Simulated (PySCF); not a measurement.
## cyclo-(Me2SnS)4: computed shieldings and shifts

cyclo-(Me2SnS)4, C8H24S4Sn4, point group C1.

Cartesian coordinates in Å; atom numbers follow the order of the lines, from 1:
```xyz
40

Sn    0.022   -2.260    1.269
C    -0.317   -4.346    0.888
C     0.525   -1.781    3.293
S    -2.046   -1.080    0.759
Sn   -1.877   -0.721   -1.632
C    -3.878   -0.188   -2.199
C    -1.075   -2.403   -2.687
S    -0.443    1.192   -2.104
Sn   -0.649    2.525   -0.093
C     0.164    4.419   -0.692
C    -2.652    2.599    0.661
S     0.770    1.646    1.680
Sn    2.522    0.499    0.465
C     3.204    1.568   -1.260
C     4.007    0.131    1.970
S     1.757   -1.675   -0.316
H    -1.274   -4.648    1.334
H    -0.354   -4.512   -0.197
H     0.499   -4.945    1.318
H     1.523   -2.177    3.529
H     0.513   -0.688    3.401
H    -0.217   -2.231    3.968
H    -4.272    0.547   -1.483
H    -4.519   -1.081   -2.190
H    -3.869    0.253   -3.205
H    -0.006   -2.486   -2.449
H    -1.205   -2.250   -3.768
H    -1.606   -3.315   -2.379
H    -0.571    4.966   -1.298
H     0.424    5.007    0.199
H     1.069    4.244   -1.291
H    -3.340    2.846   -0.160
H    -2.899    1.616    1.082
H    -2.720    3.369    1.443
H     4.113    1.089   -1.650
H     3.425    2.609   -0.986
H     2.410    1.534   -2.019
H     4.698   -0.646    1.617
H     3.507   -0.216    2.885
H     4.564    1.053    2.189
```

GIAO calculations in PySCF 2.14.0 with density-fitted response routines on the PBE0-D3(BJ)/def2-SVP structure: isolated species, scalar relativity only through the core potential, equivalent atoms averaged; basis pcSseg-1 (def2-TZVP on Sn).

Task: Give the isotropic shieldings (ppm) with PBE0.

Result: 
```tsv
atoms	environment	PBE0
S4/S8/S12/S16	sulfur bonded to 2 Sn	674
C2/C3/C6/C7/C10/C11/C14/C15	carbon bonded to Sn, 3 H	177.9
H17/H18/H19/H20/H21/H22/H23/H24/H25/H26/H27/H28/H29/H30/H31/H32/H33/H34/H35/H36/H37/H38/H39/H40	hydrogen on a carbon bonded to Sn	30.48
HOMO–LUMO gap (eV)	–	6.02
```

Task: And the chemical shifts, against references computed in the same way?

Result: 
| atoms | nucleus, reference | PBE0 |
| --- | --- | --- |
| S4/S8/S12/S16 | ³³S, CS2 | -178 |
| C2/C3/C6/C7/C10/C11/C14/C15 | ¹³C, TMS | 6.5 |
| H17/H18/H19/H20/H21/H22/H23/H24/H25/H26/H27/H28/H29/H30/H31/H32/H33/H34/H35/H36/H37/H38/H39/H40 | ¹H, TMS | 0.79 |

Sn is described by an effective core potential, so it has no shielding of its own here; spin–orbit effects on the atoms bonded to it, which can be large, are absent, and the values of these neighbours are rough.

Timing: the PBE0/pcSseg-1 Sn:def2-TZVP NMR shielding run behind this (40 atoms in its input) took 4.9 min of wall time on 2 threads of AMD EPYC 9R45, with a peak memory of 6.9 GiB. The host was shared with other jobs, which can slow a run.
